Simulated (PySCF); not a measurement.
Geometries of 2 isomers of C5H7N3, from PBE0-D3(BJ)/def2-SVP geometry optimisation, gas phase in PySCF 2.14.0. One conformer each, no zero-point energy, no frequencies.

**Question.** Which is lower in electronic energy at this level?
A.
```xyz
15
angstrom
C      1.706   -1.112    0.262
N      2.678   -0.806   -0.591
N      2.138    0.120   -1.344
N      0.896    0.455   -1.073
C      0.577   -0.319   -0.035
C     -0.740   -0.274    0.623
C     -1.416    1.055    0.855
C     -1.959    0.117   -0.170
H      1.845   -1.866    1.034
H      2.650    0.554   -2.103
H     -0.872   -1.035    1.396
H     -1.965    1.188    1.791
H     -0.880    1.940    0.502
H     -2.895   -0.408    0.037
H     -1.787    0.364   -1.221
```
B.
```xyz
15
angstrom
C     -2.289   -1.067    0.048
C     -0.966   -0.867    0.104
C     -0.317    0.429    0.148
C     -0.784    1.737    0.159
N      0.271    2.575    0.205
N      1.363    1.885    0.225
N      1.035    0.594    0.193
C      2.070   -0.406    0.205
H     -2.700   -2.078    0.017
H     -3.000   -0.236    0.031
H     -0.304   -1.740    0.117
H     -1.809    2.101    0.136
H      3.026    0.128    0.248
H      1.978   -1.058    1.086
H      2.036   -1.019   -0.707
```

**Answer.** A. That is `C1=NNN=C1C1CC1`, 5.1 kcal/mol below the other.

| SMILES | atoms numbered as above | E (Eh) | relative (kcal/mol) | relative (kJ/mol) | dipole (D) |
| --- | --- | --- | --- | --- | --- |
| c1n[nH]nc1C1CC1 | [cH:1]1[n:2][nH:3][n:4][c:5]1[CH:6]1[CH2:7][CH2:8]1 | -358.28434 | 0.0 | 0.0 | 0.51 |
| C=Cc1cnnn1C | [CH2:1]=[CH:2][c:3]1[cH:4][n:5][n:6][n:7]1[CH3:8] | -358.27615 | 5.1 | 21.5 | 4.64 |

As drawn, the lower has a three-membered ring and an N–H bond, which the higher lacks; the higher has a C=C bond outside aromatic rings, which the lower lacks.

Run times: of two timed runs behind this (PBE0-D3(BJ)/def2-SVP geometry optimisation; inputs of 15 atoms), the shorter took 54 s of wall time and the longer 60 s, on one thread of Arm Neoverse V2. The hosts were shared with other jobs, which can slow a run.
